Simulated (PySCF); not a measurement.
```xyz
5
charge 0 multiplicity 1, angstrom
Th    0.0000    0.0000    0.0670
H     0.0000    2.1382    0.0494
H     0.0000   -2.1382    0.0494
H     1.6099    0.0000    1.3118
H    -1.6099    0.0000    1.3118
```

Level of theory: PBE0 in PySCF with Th Stuttgart RSC 1997 with ECP60, H def2-TZVP; scalar-relativistic core potentials, no spin–orbit coupling; density-fitted integrals.

This geometry of ThH₄ is a stationary point at this level.

Q: What is the point group?

A: C2v.

Q: Is it a minimum?

A: No: it has 2 imaginary modes, at 599i cm⁻¹ (a1), 536i cm⁻¹ (b1).

Q: What are the dipole moment and the gap between the highest occupied and lowest empty levels?

A: 4.31 D and 3.88 eV.

Q: Give the atomic charges and bond orders.

A: 
| atom | Mulliken | Löwdin | polar tensor | Mayer order to Th1 |
| --- | --- | --- | --- | --- |
| Th1 | 0.69 | 0.55 | 2.15 | – |
| H2,3 | -0.19 | -0.16 | -0.63 | 0.95 |
| H4,5 | -0.16 | -0.11 | -0.44 | 0.96 |

Other isomers or separated fragments may lie lower. At this level a singlet minimum of Td symmetry lies 110 kJ/mol below this structure. No spin–orbit coupling is included, which matters more the heavier the element.

Of two timed runs behind this (inputs of 5 atoms), the shorter took 25 s of wall time and the longer 87 s, on 4 threads of Arm Neoverse V1 (where recorded). Some hosts were shared with other jobs.
